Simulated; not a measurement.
Input (r2SCAN/def2-TZVPD):

Input:
```yaml
crystal:
  periodic: [false, false, false]
  atoms:
    - {symbol: C, position_ang: [-0.75978784, 0.05014517, 0.07071473]}
    - {symbol: C, position_ang: [0.75978784, -0.05014517, -0.07071473]}
    - {symbol: Cl, position_ang: [1.34153413, -1.61205362, 0.56736060]}
    - {symbol: Cl, position_ang: [1.55484951, 1.28751350, 0.80316919]}
    - {symbol: Cl, position_ang: [-1.55484951, -1.28751350, -0.80316919]}
    - {symbol: Cl, position_ang: [-1.34153413, 1.61205362, -0.56736060]}
    - {symbol: H, position_ang: [-1.05489891, -0.01286713, 1.11249249]}
    - {symbol: H, position_ang: [1.05489891, 0.01286713, -1.11249249]}
basis:
  gaussian:
    orbitals: def2-TZVPD
hamiltonian:
  xc: {name: r2SCAN}
magnetization: {spin_polarized: true, initial_magnetization: 2}
```

Output:

```
Functional definition: r2SCAN
integrals: 0.36 GiB planned
1570 factors; their error is unknown
mean field: 2.33 GiB planned
mean field evaluation 1: about -52182.1893 eV, gradient 3.9e1 eV
mean field evaluation 2: about -52136.8344 eV, gradient 9.4e1 eV
mean field evaluation 4: about -52189.2865 eV, gradient 2.8e0 eV
mean field evaluation 8: about -52189.3257 eV, gradient 1.7e-1 eV
mean field evaluation 16: about -52189.2959 eV, gradient 9.2e-3 eV
mean field evaluation 32: about -52189.2959 eV, gradient 1.4e-5 eV
mean field evaluation 64: about -52188.4250 eV, gradient 1.0e1 eV
mean field evaluation 96: about -52188.9324 eV, gradient 1.8e-5 eV
mean field evaluation 128: about -52188.6651 eV, gradient 2.5e-4 eV
mean field evaluation 160: about -52189.0267 eV, gradient 3.4e-1 eV
mean field evaluation 192: about -52188.7746 eV, gradient 2.1e0 eV
mean field evaluation 224: about -52187.7517 eV, gradient 5.1e0 eV
mean field evaluation 256: about -52187.9808 eV, gradient 2.4e0 eV
mean field -52189.29591542 eV, -1917.9212497165 hartree, gradient 2.7e-6 eV, S^2 2.005807; 24 other end points of the search recorded, 0 dependent functions left out
reference -52189.29596278 eV, -1917.9212514569 hartree; 42, 40 occupied and 234, 236 virtual orbitals, 1570 factors
Total energy: -52189.29596278 eV, -1917.9212514569 hartree
```
